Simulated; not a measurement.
Q: Species: the lawrencium ion Lr+. Configuration: [Rn] 5f14 7s2. Calculated with a radial shooting solver on a logarithmic mesh with Libxc functionals: scalar-relativistic Kohn-Sham, BLYP, spin-polarised, spherical densities, point nucleus. Some entries of the table are withheld. Estimate them.

orbital  occ.  eigenvalue (hartree)  <r^2> (bohr^2)
1s          2             -5673.020       0.0001855
2s          2             -1110.215             (1)
2p          6             -876.0019        0.002641
3s          2             -290.1568         0.01760
3p          6             -226.8602         0.02000
3d         10             -182.0918         0.01685
4s          2             -78.77597         0.07943
4p          6             -58.24947         0.09659
4d         10             -41.18794          0.1043
4f         14             -24.26892             (2)
5s          2             -18.65375          0.3190
5p          6             -12.01820          0.4181
5d         10                   (3)          0.5595
6s          2              -2.89841           1.530
6p          6              -1.37965             (4)
5f         14              -0.71462           1.198
7s          2              -0.42084           11.30

A: 
(1) 2s <r^2> (bohr^2): 0.002731
(2) 4f <r^2> (bohr^2): 0.09724
(3) 5d eigenvalue (hartree): -6.08959
(4) 6p <r^2> (bohr^2): 2.555

The run behind this took 0.39 s (wall time) on one thread (processor not recorded).
